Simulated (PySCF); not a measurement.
A mixed set of molecules.

All values: PBE0/def2-SVPD (PySCF) at GFN2-xTB geometries, gas phase, one conformer each. Core orbitals are frozen in the response; Δα² is half the sum of the squared differences of the principal polarisabilities.

Task: Rank by dipole moment, lowest first.
A. `[CH:1]#[C:2][P@@:3](=[O:4])([OH:5])[C:6]([F:7])=[C:8]([F:9])[F:10]` with C2–P3–O5–H -135°, C2–P3–C6–F7 19°
B. indene, `C1=CC=C2CC=CC2=C1`
C. `[CH3:1][CH2:2][C@@H:3]([CH3:4])[C@@H:5]([CH3:6])[F:7]` with C1–C2–C3–C4 -67°, C2–C3–C5–C6 55°
D. `[CH:1]#[C:2]/[CH:3]=[CH:4]/[C@@H:5]1[CH2:6][C@H:7]1[C:8]#[CH:9]` with C3–C4–C5–C6 -150°
E. 1-phenyl-1-propyne (`CC#Cc1ccccc1`)
F. `[CH3:1][CH2:2][CH2:3][CH2:4][CH2:5][CH2:6][F:7]` with C1–C2–C3–C4 180°, C2–C3–C4–C5 180°, C3–C4–C5–C6 180°, C4–C5–C6–F7 64° (1-fluorohexane)

Result: E (0.53 D), B (0.74 D), D (0.90 D), F (1.77 D), C (1.93 D), A (2.64 D).

Task: Rank by polarisability anisotropy Δα, highest first.
A. `CCC#CC(=O)C(F)(F)F`
B. `CC#Cc1ccco1`
C. `[CH3:1][CH2:2][C@@H:3]([CH3:4])[C@@H:5]([CH3:6])[F:7]` with C1–C2–C3–C4 -67°, C2–C3–C5–C6 55°
D. `[CH:1]#[C:2][P@@:3](=[O:4])([OH:5])[C:6]([F:7])=[C:8]([F:9])[F:10]` with C2–P3–O5–H -135°, C2–P3–C6–F7 19°
E. `[CH3:1][CH2:2][CH2:3][CH2:4][CH2:5][CH2:6][F:7]` with C1–C2–C3–C4 180°, C2–C3–C4–C5 180°, C3–C4–C5–C6 180°, C4–C5–C6–F7 64° (1-fluorohexane)
F. indene, `C1=Cc2ccccc2C1`

Result: B (12.72 Å³), F (9.86 Å³), A (8.03 Å³), D (6.38 Å³), E (3.43 Å³), C (1.49 Å³).

All values together:

| SMILES | formula | μ (D) | HOMO (eV) | LUMO (eV) | α (Å³) | Δα (Å³) | electrons | α per electron (Å³) |
| --- | --- | --- | --- | --- | --- | --- | --- | --- |
| C#C/C=C/[C@@H]1C[C@H]1C#C | C9H8 | 0.90 | -6.65 | -0.95 | 16.65 | 14.62 | 62 | 0.269 |
| C1=Cc2ccccc2C1 | C9H8 | 0.74 | -6.33 | -0.69 | 14.79 | 9.86 | 62 | 0.239 |
| CCCCCCF | C6H13F | 1.77 | -8.72 | 0.79 | 11.26 | 3.43 | 58 | 0.194 |
| CC#Cc1ccccc1 | C9H8 | 0.53 | -6.53 | -0.78 | 16.15 | 14.16 | 62 | 0.261 |
| CC#Cc1ccco1 | C7H6O | 0.78 | -6.13 | -0.53 | 13.35 | 12.72 | 56 | 0.238 |
| C#C[P@@](=O)(O)C(F)=C(F)F | C4H2F3O2P | 2.64 | -8.09 | -1.36 | 11.31 | 6.38 | 84 | 0.135 |
| CC[C@@H](C)[C@@H](C)F | C6H13F | 1.93 | -8.71 | 0.69 | 10.97 | 1.49 | 58 | 0.189 |
| CCC#CC(=O)C(F)(F)F | C6H5F3O | 4.98 | -8.66 | -2.56 | 11.79 | 8.03 | 76 | 0.155 |

Conformers: `[CH:1]#[C:2]/[CH:3]=[CH:4]/[C@@H:5]1[CH2:6][C@H:7]1[C:8]#[CH:9]` with C3–C4–C5–C6 -150°; `[CH3:1][CH2:2][CH2:3][CH2:4][CH2:5][CH2:6][F:7]` with C1–C2–C3–C4 180°, C2–C3–C4–C5 180°, C3–C4–C5–C6 180°, C4–C5–C6–F7 64°; `[CH:1]#[C:2][P@@:3](=[O:4])([OH:5])[C:6]([F:7])=[C:8]([F:9])[F:10]` with C2–P3–O5–H -135°, C2–P3–C6–F7 19°; `[CH3:1][CH2:2][C@@H:3]([CH3:4])[C@@H:5]([CH3:6])[F:7]` with C1–C2–C3–C4 -67°, C2–C3–C5–C6 55°.

Task: How closely does the mean polarisability follow the number of electrons in this set?

Result: The correlation coefficient is -0.30; α per electron runs from 0.135 to 0.269 Å³.

Run times: 8 timed runs behind this (TDDFT PBE0/def2-SVPD; inputs of 12 to 20 atoms) needed 49 s to 3.8 min of wall time each (median 68 s), on one thread of various Arm Neoverse and Intel Xeon processors (where recorded). Some hosts were shared with other jobs, which can slow a run.
